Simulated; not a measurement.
`F[SiH2][SiH](F)F` and `F[SiH](F)Br` differ in one atom or group.

PBE0-D4/def2-TZVP geometries, multiplicity 1. Each molecule was computed in one conformer, which needn't be the lowest.

Scalar relativity is left out up to krypton.

| property | `F[SiH2][SiH](F)F` |
| --- | --- |
| HOMO–LUMO gap (PBE0/def2-TZVPP) / eV | 7.40 |
| zero-point energy (PBE0-D4/def2-TZVP) / kJ/mol | 92.0 |
| HOMO energy (PBE0/def2-TZVPP) / eV | -8.64 |
| LUMO energy (ωB97M-V/def2-TZVPP) / eV | 0.55 |
| HOMO energy (ωB97M-V/def2-TZVPP) / eV | -10.71 |
| HOMO–LUMO gap (B3LYP/def2-TZVPP) / eV | 7.02 |

Task: Give the same properties after the change, and the shifts. (An estimate is asked.)

Result: Computed: 
| property | `F[SiH](F)Br` | shift |
| --- | --- | --- |
| HOMO–LUMO gap (PBE0/def2-TZVPP) / eV | 9.58 | 2.18 |
| zero-point energy (PBE0-D4/def2-TZVP) / kJ/mol | 42.4 | -49.6 |
| HOMO energy (PBE0/def2-TZVPP) / eV | -9.25 | -0.61 |
| LUMO energy (ωB97M-V/def2-TZVPP) / eV | 2.24 | 1.69 |
| HOMO energy (ωB97M-V/def2-TZVPP) / eV | -11.48 | -0.77 |
| HOMO–LUMO gap (B3LYP/def2-TZVPP) / eV | 9.01 | 1.99 |

With PBE0 the HOMO falls by 0.61 eV and the LUMO rises by 1.57 eV, so the gap widens by about 2.18 eV. PBE moves the HOMO by -0.60 eV and ωB97M-V by -0.77 eV. The zero-point energy changes by -49.6 kJ/mol with -9 modes.

B3LYP here is the variant with VWN-RPA as its local correlation; programs differ in this.

Spin–orbit coupling is left out; it splits and shifts lone-pair levels of the heavy atoms by tenths of an eV.

Wall times of runs on species here (5 to 8 atoms): PBE0-D4/def2-TZVPP single point (2 runs), 1.8 to 4.6 s each; B97M-V/def2-TZVPP single point (2 runs), 5 to 14 s each; wB97M-V/def2-TZVPP single point (2 runs), 6 to 18 s each; PBE0-D4/def2-TZVP relaxation (2 runs), 13 to 34 s each; PBE0-D4/def2-TZVP vibrational analysis (2 runs), 64 to 79 s each. They ran on 2 to 4 threads of AMD EPYC 7B13 (where recorded). Some hosts were shared, and the program was a development build.
